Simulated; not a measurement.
Q: Species: Lv. Configuration: [Rn] 5f14 6d10 7s2 7p4 (a chosen configuration; the ground configuration is not known). Calculated with a radial shooting solver on a logarithmic mesh with Libxc functionals: scalar-relativistic Kohn-Sham, LDA (Slater exchange, Perdew-Wang correlation), spin-polarised, spherical densities, finite nucleus; open shells are filled with parallel spins first (spin-orbit coupling, left out, can overturn this in heavy ions); Fermi nuclear charge, rms radius 6.12 fm (estimated from 0.836 A^(1/3) + 0.57 fm); hard spherical wall at 8 bohr. Some entries of the table are withheld. Estimate them.

| orbital | occ. | eigenvalue (hartree) | <r> (bohr) | <1/r> (bohr^-1) |
|---|---|---|---|---|
| 1s up | 1 | -7785.038 | 0.009139 | 206.1 |
| 1s down | 1 | -7785.037 | 0.009139 | 206.1 |
| 2s up | 1 | -1614.407 | 0.03844 | 48.62 |
| 2s down | 1 | -1614.406 | 0.03844 | 48.62 |
| 2p up | 3 | -1180.007 | 0.03967 | 32.96 |
| 2p down | 3 | -1180.006 | 0.03967 | 32.96 |
| 3s up | 1 | -436.7871 | 0.1009 | 17.11 |
| 3s down | 1 | -436.7867 | 0.1009 | 17.11 |
| 3p up | 3 | -321.5185 | 0.1118 | 12.92 |
| 3p down | 3 | -321.5181 | 0.1118 | 12.92 |
| 3d up | 5 | -256.7125 | 0.1037 | 11.53 |
| 3d down | 5 | -256.7121 | 0.1037 | 11.53 |
| 4s up | 1 | -127.3080 | 0.2151 | 7.453 |
| 4s down | 1 | -127.3075 | 0.2151 | 7.453 |
| 4p up | 3 | -90.07348 | 0.2448 | 5.900 |
| 4p down | 3 | -90.07293 | 0.2448 | 5.900 |
| 4d up | 5 | -65.47872 | 0.2532 | 5.253 |
| 4d down | 5 | -65.47815 | 0.2532 | 5.253 |
| 4f up | 7 | -43.33013 | 0.2393 | 4.881 |
| 4f down | 7 | -43.32959 | 0.2393 | 4.881 |
| 5s up | 1 | -34.49127 | 0.4214 | 3.551 |
| 5s down | 1 | -34.49033 | 0.4214 | 3.551 |
| 5p up | 3 | -21.93795 | 0.4927 | 2.847 |
| 5p down | 3 | -21.93697 | 0.4927 | 2.847 |
| 5d up | 5 | -12.84178 | 0.5531 | 2.436 |
| 5d down | 5 | -12.84059 | 0.5531 | 2.436 |
| 6s up | 1 | -7.02582 | 0.8408 | 1.651 |
| 6s down | 1 | -7.02345 | 0.8408 | 1.651 |
| 5f up | 7 | -4.61754 | 0.6401 | 2.020 |
| 5f down | 7 | -4.61599 | 0.6401 | 2.021 |
| 6p up | 3 | -3.46860 | 1.050 | 1.265 |
| 6p down | 3 | -3.46577 | 1.049 | 1.266 |
| 6d up | 5 | -0.96946 | 1.409 | 0.9207 |
| 6d down | 5 | -0.96066 | 1.402 | 0.9250 |
| 7s up | 1 | -0.79919 | 1.963 | 0.6570 |
| 7s down | 1 | -0.77576 | 1.950 | 0.6627 |
| 7p up | 3 | -0.20514 | 2.975 | 0.4195 |
| 7p down | 1 | -0.17226 | 3.004 | 0.4170 |
| 7d up | 0 | 0.09323 | 4.521 | 0.2580 |
| 7d down | 0 | 0.11330 | 4.609 | 0.2506 |
| 6f up | 0 | 0.22426 | 4.668 | (1) |
| 6f down | 0 | 0.24280 | 4.780 | (2) |

A: 
(1) 6f up <1/r> (bohr^-1): 0.2415
(2) 6f down <1/r> (bohr^-1): 0.2341

The run behind this needed 0.45 s (wall time) on one thread (processor not recorded).
